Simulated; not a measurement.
Valence configurations of Lr III (all share [Rn]). All-electron calculation, Dirac Kohn-Sham, PBE, spin-unpolarised, spherical densities, finite nucleus; open shells fill j = l - 1/2 first; Fermi nuclear charge, rms radius 5.95 fm (estimated from 0.836 A^(1/3) + 0.57 fm). Program: a radial shooting solver on a logarithmic mesh with Libxc functionals. Energies are relative to 5f14 7s1; eigenvalues in eV.

valence           E (eV)  e(5f5/2)  e(5f7/2)  e(6d3/2)  e(7p1/2)  e(7p3/2)
5f14 7s1           0.000   -29.405   -26.745         -         -         -
5f13 7s2          11.089   -36.520   -33.743         -         -         -
5f12 7s1 7p2      39.485   -46.030   -43.130         -   -16.857         -
5f12 6d2 7s1      28.000   -39.600   -36.720   -19.219         -         -
5f13 7s1 7p1      16.544   -37.598   -34.818         -   -15.146         -
5f13.5 7s1 7p0.5   7.499   -33.467   -30.747         -   -14.222         -
5f14 7p1           4.989   -30.526   -27.863         -   -13.848         -
5f14 6d0.5 7s0.5   1.073   -28.487   -25.829   -15.558         -         -
5f13 6d1 7p1      17.532   -35.552   -32.779   -18.543   -14.440         -
5f11 7s1 7p3      72.613   -55.591   -52.569         -   -18.926   -15.489

NIST lists [Rn] 5f14 7s1 as the ground configuration; this level of theory agrees among the configurations tried. The energies are those of spherical spin-averaged densities, not of single terms.

Timing: 10 timed runs behind this needed 0.2 to 0.23 s of wall time each (median 0.22 s), on one thread (processor not recorded).
